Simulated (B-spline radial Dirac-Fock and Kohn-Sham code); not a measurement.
**Db⁺: non-radiative channels of the 2p1/2 vacancy**

System: Db⁺, configuration 1s2 2s2 2p6 3s2 3p6 3d10 4s2 4p6 4d10 4f14 5s2 5p6 5d10 5f14 6s2 6p6 6d2 7s2 (predicted ground configuration).

Calculated with a radial atomic solver, using independent-particle radiative and Coulomb Auger rates from relativistic LDA hole-state orbitals, with Dirac-Fock energies. Kinetic energies are configuration averages from the vacuum level; the two-hole energies are estimated from single-hole states.

| transition | kinetic energy (eV) | width (meV) | share (%) |
| --- | --- | --- | --- |
| L2-L3M3 | 1127.7 | 189 | 3.3 |
| L2-L3M4 | 1814.2 | 1210 | 21.2 |
| L2-L3M5 | 2157.6 | 252 | 4.4 |
| L2-L3N2 | 5255.3 | 286 | 5.0 |
| L2-L3N4 | 6109.0 | 260 | 4.6 |
| L2-M1M2 | 14305.1 | 188 | 3.3 |
| L2-M2M2 | 14745.7 | 184 | 3.2 |
| L2-M2M3 | 16563.9 | 385 | 6.7 |
| L2-M2M5 | 17592.7 | 204 | 3.6 |
| L2-M4M5 | 20097.9 | 420 | 7.4 |

Coster-Kronig rates are the weakest part of this model and often come out 1.5 to 2.5 times too large. The listed channels hold 63 % of the non-radiative rate. Summed by principal shells, of 5.71 eV in all: LMM 33.1 %, LLM 28.9 %, LMN 15.6 %, LLN 12.2 %, LMO 3.8 %, LLO 2.9 %.
